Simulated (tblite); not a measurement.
Species: C4H9FOS.
Numbering: `[CH3:1][C@@H:2]([F:3])[CH2:4][S@:5]([CH3:6])=[O:7]` (hydrogens: H8, H9, H10 on C1; H11 on C2; H12, H13 on C4; H14, H15, H16 on C6)

Structure used (GFN2-xTB), in Å, numbered top down from 1:
```
atom  x, y, z in Å
C1    -2.3522   -0.2543    0.2039
C2    -0.8459   -0.2760    0.0004
F3    -0.5673    0.2365   -1.2601
C4    -0.0906    0.5328    1.0382
S5     1.5907   -0.2149    1.3916
C6     2.3916    0.3331   -0.1758
O7     1.3904   -1.6587    1.2607
H8    -2.7136    0.7716    0.2164
H9    -2.8376   -0.7869   -0.6101
H10   -2.6041   -0.7391    1.1420
H11   -0.4684   -1.3093   -0.0012
H12    0.0545    1.5616    0.7198
H13   -0.6203    0.5127    1.9886
H14    2.4861    1.4126   -0.1501
H15    1.8050    0.0135   -1.0286
H16    3.3740   -0.1262   -0.2121
```

Computed values, GFN2-xTB/tblite, gas phase, harmonic and unscaled. This tight-binding method is rough: wavenumbers can miss measured ones by several per cent, in bad cases by 10 to 20. One conformer, not necessarily the lowest.

Harmonic wavenumbers (cm⁻¹): 52.6, 80.2, 163.9, 166.4, 207.7, 235.7, 313.6, 332.4, 375.6, 444.2, 483.9, 660.7, 678.6, 793.8, 883.9, 890.9, 906.6, 950.5, 1023.4, 1091.3, 1133.0, 1138.4, 1144.6, 1201.5, 1290.9, 1296.8, 1310.8, 1397.8, 1418.4, 1436.1, 1453.9, 1474.3, 1486.7, 2890.3, 3019.2, 3034.4, 3040.9, 3050.4, 3059.2, 3061.2, 3070.1, 3084.7.

A = 3567, B = 1418, C = 1221 MHz; mass 124.036 u (most abundant isotopes); point group C1, symmetry number 1.

Q: Zero-point energy?

A: ½Σν̃ = 27615 cm⁻¹ = 330.34 kJ/mol.

Q: What is S at 298.15 K and 1 bar for an ideal gas of classical rigid rotors and harmonic oscillators?

A: Translation 168.98, rotation 118.59, vibration 102.97: S = 390.5 J/(mol K).

Q: And Cp and H(298.15 K) − H(0)?

A: Cp = 140.99 J/(mol K), of which vibrations give 107.73 (their classical limit is 42 R = 349.2); H(298.15 K) − H(0) = 26.38 kJ/mol without the zero-point energy, 16.46 from vibrations.

Q: Which modes carry the vibrational entropy at 298.15 K?

A: 52.6 cm⁻¹: 19.74; 80.2 cm⁻¹: 16.26; 163.9 cm⁻¹: 10.48; 166.4 cm⁻¹: 10.36; 207.7 cm⁻¹: 8.63; 235.7 cm⁻¹: 7.68 J/(mol K); the other 36 give 29.83 together.

Q: What must be added to the electronic energy to get the Gibbs energy at 298.15 K and 1 bar?

A: ZPE + [H(298.15 K) − H(0)] − T·S = 330.34 + 26.38 − 116.44 = 240.28 kJ/mol.

Q: How do the functions run with temperature in this model?

A: 
```csv
T (K),S (J/(mol K)),Cp (J/(mol K)),H − H(0) (kJ/mol),G − H(0) (kJ/mol),ln q(vib)
150,312.7,91.3,9.18,-37.73,2.41
250,367.2,124.7,19.98,-71.82,4.67
400,436.7,174.4,42.46,-132.22,7.99
600,517.9,226.2,82.85,-227.88,12.30
900,619.9,276.1,158.81,-399.06,18.32
```

q(vib) and H(0) count from the zero-point level.

Q: Blend soft modes into free rotors: weight 1/[1 + (100 cm⁻¹/ν̃)⁴] for the oscillator and the rest for a rotor with moment μB/(μ + B), μ = h/(8π²ν), B = 10⁻⁴⁴ kg m². What vibrational entropy results?

A: 95.77 J/(mol K) in place of 102.97, which changes −T·S at 298.15 K by +2.15 kJ/mol.

Hindered rotation and anharmonicity are outside this model. Other conformers, if any are populated, would add a mixing term that is left out. The structure is chiral; the term R ln 2 for an equal mix with its mirror image is left out.

Run on one thread of an Arm Neoverse N1, no GPU, on a shared host. This covers the Hessian and the dipole derivatives.
